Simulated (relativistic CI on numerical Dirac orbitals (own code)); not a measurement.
# Slater and spin-orbit integrals, Fr³⁰⁺

Calculated at this level of theory: Dirac-Coulomb-Breit CI, KLI orbitals optimised for each configuration, model QED (radiative potential, 1s self-energy scaled to tabulated hydrogen-like ionisation energies), unscaled Slater integrals (own radial code, finite nucleus).

Slater integrals F^k, G^k are unscaled and averaged over j, outside the closed core [Ar] 3d10; ζ comes from projecting the Hamiltonian with its Breit term on Σ l·s of the shell.

- 4s2 4p6 4d10 4f11: F^2(4f,4f) = 285640, F^4(4f,4f) = 185460, F^6(4f,4f) = 135380, ζ(4f) = 19084 cm⁻¹; <r>(4f) = 0.3638, <r^2>(4f) = 0.1526 (bohr units).
- 4s2 4p6 4d10 4f10 5s: F^2(4f,4f) = 288240, F^4(4f,4f) = 187260, F^6(4f,4f) = 136730, ζ(4f) = 19467, G^3(4f,5s) = 41241 cm⁻¹; <r>(4f) = 0.3611, <r^2>(4f) = 0.1503, <r>(5s) = 0.6505, <r^2>(5s) = 0.4716 (bohr units).
- 4s2 4p6 4d9 4f12: ζ(4d) = 107840, F^2(4f,4f) = 285250, F^4(4f,4f) = 185190, F^6(4f,4f) = 135170, F^2(4d,4f) = 265630, F^4(4d,4f) = 172710, G^1(4d,4f) = 286500, G^3(4d,4f) = 192500, G^5(4d,4f) = 139900, ζ(4f) = 18947 cm⁻¹; <r>(4d) = 0.375, <r^2>(4d) = 0.1612, <r>(4f) = 0.3642, <r^2>(4f) = 0.153 (bohr units).

Averages of the first 10 configurations, taken without configuration mixing, which lowers the lowest level and can move excited configurations by several eV; other configurations of the list can lie among them:

```csv
Configuration,Parity,States,Average energy above the lowest level (eV)
4s2 4p6 4d10 4f11,odd,364,18.8
4s2 4p6 4d10 4f10 5s,even,2002,168.0
4s2 4p6 4d9 4f12,even,910,343.7
4s2 4p6 4d10 4f9 5s2,odd,2002,328.9
4s2 4p6 4d10 4f10 5p,odd,6006,266.4
4s2 4p6 4d8 4f13,odd,630,671.3
4s2 4p6 4d10 4f10 5d,even,10010,387.7
4s2 4p5 4d10 4f12,odd,546,660.4
4s 4p6 4d10 4f12,even,182,924.8
4s2 4p4 4d10 4f13,odd,210,1302.4
```

The run behind this took 2 s of wall time on one thread (processor not recorded).
